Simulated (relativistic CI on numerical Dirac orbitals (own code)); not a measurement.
Radial Dirac CI calculation of Es72+.

Command:

```sh
python run_levels.py task.json out
```

Input:

```
atom Es  Z=99  charge=72  electrons=27
nucleus A=252  rms_radius_fm=5.8505
hamiltonian dirac-coulomb  breit=off  qed=on  c_scale=1
orbitals kli  potential=per-configuration
slater_scale 1
correlation none
mixing on
grid step=0.0125 r_max=2
scf mixing=0.4 start=green max_iterations=150 tolerance=2e-08 node_fill=0.05
configurations
  [Ar] 3d9
  [Ne] 3s2 3p5 3d10
  [Ne] 3s 3p6 3d10
  [Ar] 3d8 4s
  [Ar] 3d8 4p
end
```

Output:

```
SCF 1: [Ar] 3d9
 iter      energy (Ha)   residual   last orbital (Ha)
    1    -28598.806520   8.11e+00   -474.51122
    2    -28729.536646   4.72e+00   -413.16083
    3    -28793.977711   1.88e-01   -336.09030
    4    -28794.195949   9.07e-02   -337.77594
    5    -28794.220478   5.48e-04   -336.56869
    6    -28794.220463   1.66e-04   -336.56298
    7    -28794.220457   7.61e-06   -336.56014
    8    -28794.220457   5.91e-08   -336.56027
    9    -28794.220457   4.62e-08   -336.56027
   10    -28794.220457   1.13e-10   -336.56027
SCF 2: [Ne] 3s2 3p5 3d10
 iter      energy (Ha)   residual   last orbital (Ha)
    1    -28551.919120   8.13e+00   -474.51122
    2    -28684.482425   4.73e+00   -412.88305
    3    -28749.729723   1.90e-01   -335.58710
    4    -28749.961468   9.35e-02   -337.30318
    5    -28749.988173   6.09e-04   -336.05907
    6    -28749.988151   1.91e-04   -336.05294
    7    -28749.988141   8.12e-06   -336.04973
    8    -28749.988142   7.10e-08   -336.04986
    9    -28749.988142   5.08e-08   -336.04986
   10    -28749.988142   1.38e-10   -336.04986
SCF 3: [Ne] 3s 3p6 3d10
 iter      energy (Ha)   residual   last orbital (Ha)
    1    -28501.801447   8.14e+00   -474.51122
    2    -28635.616146   4.73e+00   -412.90235
    3    -28701.315251   1.94e-01   -335.67916
    4    -28701.561206   9.68e-02   -337.46917
    5    -28701.588856   6.68e-04   -336.19247
    6    -28701.588829   1.52e-04   -336.18465
    7    -28701.588820   7.43e-06   -336.18196
    8    -28701.588821   4.76e-08   -336.18209
    9    -28701.588821   5.45e-08   -336.18209
   10    -28701.588821   4.04e-11   -336.18209
SCF 4: [Ar] 3d8 4s
 iter      energy (Ha)   residual   last orbital (Ha)
    1    -28486.926905   8.04e+00   -284.11463
    2    -28610.367265   4.69e+00   -254.99426
    3    -28671.615592   1.78e-01   -218.68532
    4    -28671.775728   8.72e-02   -218.58490
    5    -28671.800599   4.19e-04   -218.08587
    6    -28671.800590   3.36e-05   -218.08590
    7    -28671.800589   6.30e-06   -218.08564
    8    -28671.800589   1.30e-07   -218.08566
    9    -28671.800589   8.41e-08   -218.08566
   10    -28671.800589   7.86e-11   -218.08566
SCF 5: [Ar] 3d8 4p
 iter      energy (Ha)   residual   last orbital (Ha)
    1    -28467.708740   8.05e+00   -255.57379
    2    -28591.767438   4.69e+00   -227.99778
    3    -28653.244021   1.78e-01   -194.11882
    4    -28653.405381   8.64e-02   -194.00084
    5    -28653.429249   4.49e-04   -193.53705
    6    -28653.429240   3.97e-05   -193.53700
    7    -28653.429239   5.52e-06   -193.53674
    8    -28653.429239   1.37e-07   -193.53675
    9    -28653.429239   8.75e-08   -193.53675
   10    -28653.429239   7.74e-11   -193.53675
orbital energies (Ha): 2s -1167.8104  2p1/2 -1137.7392  2p3/2 -932.8486  3s -430.5068  3p1/2 -417.2495  3p3/2 -366.3103  3d3/2 -346.7048  3d5/2 -336.5603
configuration averages (Ha): Dirac-Coulomb, Breit, QED
  3s2 3p6 3d9                 -28794.220457    0.000000   34.730376
  3s2 3p5 3d10                -28749.988142    0.000000   34.626832
  3s 3p6 3d10                 -28701.588821    0.000000   34.189549
  3s2 3p6 3d8 4s              -28671.800589    0.000000   34.933053
  3s2 3p6 3d8 4p              -28653.429239    0.000000   34.776461
levels: no., configuration, term, J, E (cm-1), weight
   1 3s2 3p6 3d9            2D   5/2              0.0  1.00
   2 3s2 3p6 3d9            2D   3/2        2196168.1  1.00
   3 3s2 3p5 3d10           2P*  3/2        6831931.9  1.00
   4 3s2 3p5 3d10           2P*  1/2       18024838.5  1.00
   5 3s 3p6 3d10            2S   1/2       21089679.3  1.00
   6 3s2 3p6 3d8 4s         4F   9/2       25935990.0  0.83
   7 3s2 3p6 3d8 4s         2F   7/2       25972538.7  0.61
   8 3s2 3p6 3d8 4s         2D   5/2       26044728.4  0.48
   9 3s2 3p6 3d8 4s         2D   3/2       26063594.5  0.49
  10 3s2 3p6 3d8 4s         2S   1/2       26294904.8  0.56
  11 3s2 3p6 3d8 4p         4D*  7/2       27218567.6  0.45
  12 3s2 3p6 3d8 4p         2G*  9/2       27238493.8  0.41
  13 3s2 3p6 3d8 4p         2P*  3/2       27322841.1  0.30
  14 3s2 3p6 3d8 4p         2F*  5/2       27333682.7  0.39
lowest total energy -28763.492896 Ha
end: converged
```

Against the reference input this run has: Breit term off. The reference run ends at -28718.648927 Ha with Breit and QED terms.
